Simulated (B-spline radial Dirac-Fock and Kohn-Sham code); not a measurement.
## Diagram lines of Th³⁷⁺

System: the Th³⁷⁺ ion, configuration [Kr] 4d10 4f7.

The run's input, task.json:

```json
{"items": [{
  "Z": 90,
  "q": 37,
  "cfg": [[1, 0, 2], [2, 0, 2], [2, 1, 6], [3, 0, 2], [3, 1, 6], [3, 2, 10], [4, 0, 2], [4, 1, 6], [4, 2, 10], [4, 3, 7]],
  "A": 232,
  "rrms": 5.7848,
  "do": ["binding"]
}]}
```

Run with: `python xray_run.py task.json out`

Level of theory: Dirac-Fock ΔSCF + Breit + QED; a radial B-spline solver. A line energy is the difference of two single-hole energies; the list is a selection of electric-dipole transitions between resolved j subshells. Electron correlation is not included.

```
 line  energy (keV)  wavelength (Å)
 K-N3       108.839         0.11392
 K-N2       108.613         0.11415
 K-M3       105.632         0.11737
 K-M2       104.840         0.11826
 K-L3        93.353         0.13281
 K-L2        89.959         0.13782
L1-N3        19.663         0.63054
L1-N2        19.437         0.63787
L2-N4        19.135         0.64796
L2-N1        18.495         0.67035
L1-M3        16.456         0.75343
L2-M4        16.226         0.76412
L3-N5        15.784         0.78550
L3-N4        15.740         0.78768
L1-M2        15.664         0.79150
L3-N1        15.101         0.82102
L2-M1        14.530         0.85328
L3-M5        12.992         0.95432
L3-M4        12.832         0.96624
L3-M1        11.136          1.1134
M1-N3        4.3497          2.8504
M2-N4        4.2532          2.9151
M1-N2        4.1238          3.0065
M2-N1        3.6140          3.4307
M3-N5        3.5054          3.5369
M3-N4        3.4617          3.5816
M3-N1        2.8225          4.3927
M4-N3        2.6542          4.6713
M5-N3        2.4939          4.9715
M4-N2        2.4283          5.1057
```

Values without a named source are computed, but for edge energies of neutral atoms, which are taken from tables.
